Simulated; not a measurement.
The mean radii <r> (bohr) of the occupied orbitals of an atom or ion are listed with their occupations. Calculated with a radial shooting solver on a logarithmic mesh with Libxc functionals: non-relativistic Kohn-Sham, PBE, spin-polarised, spherical densities, point nucleus.

orbital  occ.      <r>
1s up       1  0.01700
1s down     1  0.01700
2s up       1  0.07121
2s down     1  0.07121
2p up       3  0.06008
2p down     3  0.06007
3s up       1   0.1758
3s down     1   0.1757
3p up       3   0.1667
3p down     3   0.1666
3d up       5   0.1446
3d down     5   0.1446
4s up       1   0.3485
4s down     1   0.3488
4p up       3   0.3444
4p down     3   0.3447
4d up       5   0.3320
4d down     2   0.3322

Name the element and its charge. Open shells, if any, are filled with parallel spins first.

Answer. Z = 89, actinium, charge +46: Ac46+ in [Kr] 4d7. The 1s radius gives Z: for a bare nucleus <r> = 1.5/Z, 0.01685 bohr for Z = 89, and screening makes it slightly larger (0.01700 here). The occupations add up to 43, and the charge is Z minus that.

Timing: the calculation behind this took 0.13 s on one thread (processor not recorded).
